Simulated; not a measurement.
I III, configuration [Kr] 4d8 5s2 5p3 6p2 (not the ground configuration).

Calculated with a radial shooting solver on a logarithmic mesh with Libxc functionals: Dirac Kohn-Sham, PW91, spin-unpolarised, spherical densities, point nucleus; open shells fill j = l - 1/2 first.

Energy parts (hartree):
| part | energy |
|---|---|
| total | -7113.65207 |
| kinetic | 7541.54236 |
| electron-nucleus | -17203.13324 |
| Hartree | 2728.41062 |
| exchange-correlation | -180.47181 |

Orbitals (lengths in bohr, moments of r in powers of bohr):
[
 {"orbital": "1s1/2", "occ.": "2", "eigenvalue (hartree)": "-1213.346", "<r>": "0.02722", "<r^2>": "0.001005", "<r^4>": "2.642e-06", "<1/r>": "56.84", "small-component weight": "3.81e-02"},
 {"orbital": "2s1/2", "occ.": "2", "eigenvalue (hartree)": "-189.0635", "<r>": "0.1167", "<r^2>": "0.01613", "<r^4>": "0.0004491", "<1/r>": "13.27", "small-component weight": "8.15e-03"},
 {"orbital": "2p1/2", "occ.": "2", "eigenvalue (hartree)": "-177.5162", "<r>": "0.09845", "<r^2>": "0.01193", "<r^4>": "0.0002867", "<1/r>": "13.25", "small-component weight": "8.18e-03"},
 {"orbital": "2p3/2", "occ.": "4", "eigenvalue (hartree)": "-166.5342", "<r>": "0.1041", "<r^2>": "0.01321", "<r^4>": "0.0003441", "<1/r>": "12.22", "small-component weight": "7.76e-03"},
 {"orbital": "3s1/2", "occ.": "2", "eigenvalue (hartree)": "-39.66888", "<r>": "0.3137", "<r^2>": "0.1126", "<r^4>": "0.01929", "<1/r>": "4.733", "small-component weight": "2.41e-03"},
 {"orbital": "3p1/2", "occ.": "2", "eigenvalue (hartree)": "-34.89697", "<r>": "0.3038", "<r^2>": "0.1073", "<r^4>": "0.01839", "<1/r>": "4.643", "small-component weight": "2.36e-03"},
 {"orbital": "3p3/2", "occ.": "4", "eigenvalue (hartree)": "-32.82772", "<r>": "0.3154", "<r^2>": "0.1154", "<r^4>": "0.02116", "<1/r>": "4.389", "small-component weight": "2.24e-03"},
 {"orbital": "3d3/2", "occ.": "4", "eigenvalue (hartree)": "-24.42414", "<r>": "0.2862", "<r^2>": "0.09700", "<r^4>": "0.01720", "<1/r>": "4.244", "small-component weight": "2.13e-03"},
 {"orbital": "3d5/2", "occ.": "6", "eigenvalue (hartree)": "-23.98862", "<r>": "0.2898", "<r^2>": "0.09934", "<r^4>": "0.01798", "<1/r>": "4.179", "small-component weight": "2.09e-03"},
 {"orbital": "4s1/2", "occ.": "2", "eigenvalue (hartree)": "-8.38862", "<r>": "0.7319", "<r^2>": "0.6045", "<r^4>": "0.5338", "<1/r>": "1.924", "small-component weight": "7.08e-04"},
 {"orbital": "4p1/2", "occ.": "2", "eigenvalue (hartree)": "-6.70481", "<r>": "0.7609", "<r^2>": "0.6586", "<r^4>": "0.6522", "<1/r>": "1.820", "small-component weight": "6.49e-04"},
 {"orbital": "4p3/2", "occ.": "4", "eigenvalue (hartree)": "-6.28681", "<r>": "0.7873", "<r^2>": "0.7047", "<r^4>": "0.7466", "<1/r>": "1.739", "small-component weight": "6.15e-04"},
 {"orbital": "4d3/2", "occ.": "4", "eigenvalue (hartree)": "-3.55285", "<r>": "0.8761", "<r^2>": "0.8912", "<r^4>": "1.304", "<1/r>": "1.513", "small-component weight": "4.85e-04"},
 {"orbital": "4d5/2", "occ.": "4", "eigenvalue (hartree)": "-3.48394", "<r>": "0.8857", "<r^2>": "0.9107", "<r^4>": "1.361", "<1/r>": "1.493", "small-component weight": "4.76e-04"},
 {"orbital": "5s1/2", "occ.": "2", "eigenvalue (hartree)": "-1.82744", "<r>": "1.716", "<r^2>": "3.292", "<r^4>": "15.58", "<1/r>": "0.7719", "small-component weight": "1.64e-04"},
 {"orbital": "5p1/2", "occ.": "2", "eigenvalue (hartree)": "-1.36689", "<r>": "1.906", "<r^2>": "4.081", "<r^4>": "24.53", "<1/r>": "0.6891", "small-component weight": "1.35e-04"},
 {"orbital": "5p3/2", "occ.": "1", "eigenvalue (hartree)": "-1.29939", "<r>": "1.968", "<r^2>": "4.354", "<r^4>": "27.91", "<1/r>": "0.6637", "small-component weight": "1.28e-04"},
 {"orbital": "5d3/2", "occ.": "0", "eigenvalue (hartree)": "-0.66783", "<r>": "2.645", "<r^2>": "7.978", "<r^4>": "99.54", "<1/r>": "0.4901", "small-component weight": "7.47e-05"},
 {"orbital": "5d5/2", "occ.": "0", "eigenvalue (hartree)": "-0.66001", "<r>": "2.671", "<r^2>": "8.135", "<r^4>": "103.4", "<1/r>": "0.4850", "small-component weight": "7.34e-05"},
 {"orbital": "6s1/2", "occ.": "0", "eigenvalue (hartree)": "-0.57471", "<r>": "3.833", "<r^2>": "16.29", "<r^4>": "366.0", "<1/r>": "0.3349", "small-component weight": "4.03e-05"},
 {"orbital": "6p1/2", "occ.": "2", "eigenvalue (hartree)": "-0.45367", "<r>": "4.345", "<r^2>": "20.93", "<r^4>": "606.1", "<1/r>": "0.2945", "small-component weight": "3.26e-05"},
 {"orbital": "6p3/2", "occ.": "0", "eigenvalue (hartree)": "-0.44020", "<r>": "4.446", "<r^2>": "21.93", "<r^4>": "663.9", "<1/r>": "0.2873", "small-component weight": "3.15e-05"}
]

The highest occupied level is 6p1/2 at -12.345 eV. The configuration is held as typed, so some empty levels lie below it. Summed over all electrons, <r^2> = 75.52 bohr^2, which gives a Langevin (diamagnetic) susceptibility term of -59.8 x 10^-6 cm^3/mol.

Timing: the run behind this took 0.2 s of wall time on one thread (processor not recorded).
